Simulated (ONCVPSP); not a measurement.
osmium ONCV: all-electron and pseudo phase curves

- Element: osmium (Os)
- Generator: ONCVPSP 4.0.1
- Type: optimised norm-conserving Vanderbilt (ONCV)
- Functional: PBE
- Relativity: fully relativistic
- Frozen core: [Xe]
- Valence charge: 22
- Reference configuration: 4f14 5d6 6s2
- Partial waves: 6s: rc 2.25 bohr, ncon 5, nbas 8, qcut 2.9 1/bohr, 1 projector; p scattering state at 0.11 Ha: rc 2.40 bohr, ncon 3, nbas 6, qcut 3 1/bohr, 2 projectors, debl 1.4 Ha; 5d: rc 2.50 bohr, ncon 4, nbas 9, qcut 7.3 1/bohr, 2 projectors, debl 0.5 Ha; 4f: rc 0.65 bohr, ncon 4, nbas 9, qcut 27.3 1/bohr, 3 projectors, debl 1.1 Ha
- Local potential: polynomial inside 0.55 bohr (lpopt 5, dvloc0 2 Ha)
- Core correction: Teter function fitted to the true core (icmod 2), fcfact 0.25

Open shells are filled in proportion to 2j + 1.

In the f channel the program set the typed energies aside and used -1.859, 0.250, 1.350 Ha (j = l + 1/2; the other j can differ).

The phase is arctan(r·R′/R) of the radial function R(r), unwrapped; energies in Ha, scanned from -3 to 5 Ha. A pole is an energy at which the radial function vanishes at the test radius. The pseudo phase is shifted by a multiple of π to meet the all-electron one at the reference energy, and phase errors are pseudo minus all-electron; the curves can meet again beyond the range given. Levels narrower than the energy grid can be missing from the lists of poles. n/a: not evaluated, since a narrow level or a reset projector energy made the automatic matching unsafe.

| channel | radius (bohr) | reference energy (Ha) | poles, all-electron | poles, pseudo | unbroken range about the reference energy with phases within 0.05 rad | phase error 1 Ha above the reference energy (rad) |
| --- | --- | --- | --- | --- | --- | --- |
| s | 2.29 | -0.23 | 1.77 | 0.59, 2.57 | below 0.3 | -2.035 |
| p3/2 | 2.43 | 0.11 | -1.68, 2.43 | -1.14, 2.36 | -1.0 to 2.9 | -0.001 |
| p1/2 | 2.43 | 0.11 | -2.16, 2.04 | 2.02 | n/a | n/a |
| d5/2 | 2.53 | -0.22 | 0.07, 3.53 | 0.07, 3.55 | the whole range | +0.000 |
| d3/2 | 2.53 | -0.25 | 0.00, 3.43 | 0.00, 3.45 | the whole range | +0.000 |
| f7/2 | 0.66 | -1.86 | 3.60 | 3.60 | the whole range | -0.000 |
| f5/2 | 0.66 | -1.96 | 3.37 | 3.37 | the whole range | -0.000 |

Note: ghosts flagged at negative energy: s at -1488.7 eV, s at -390.4 eV, p3/2 at -693.7 eV, p3/2 at -30.6 eV, d5/2 at -5285.2 eV and 3 more (a further GHOST(-) flag falls on a real empty level of the atom); GHOST(+) flagged for s at 17.7 eV. A true bound ghost makes a file unfit for plane-wave use.

Phases in the f7/2 channel:

| E (Ha) | all-electron | pseudo |
| --- | --- | --- |
| -2.98 | -0.903 | -0.903 |
| -2.54 | -1.000 | -1.000 |
| -2.10 | -1.082 | -1.083 |
| -1.66 | -1.153 | -1.154 |
| -1.22 | -1.215 | -1.215 |
| -0.78 | -1.268 | -1.268 |
| -0.34 | -1.314 | -1.314 |
| 0.10 | -1.355 | -1.355 |
| 0.54 | -1.392 | -1.392 |
| 0.98 | -1.424 | -1.425 |
| 1.42 | -1.454 | -1.454 |
| 1.86 | -1.481 | -1.481 |
| 2.30 | -1.506 | -1.506 |
| 2.74 | -1.529 | -1.529 |
| 3.18 | -1.551 | -1.551 |
| 3.62 | -1.571 | -1.572 |
| 4.06 | -1.591 | -1.591 |
| 4.50 | -1.609 | -1.610 |
| 4.94 | -1.627 | -1.627 |

Cost: the ONCVPSP run behind this took 9.8 s of wall time on one thread (processor not recorded).
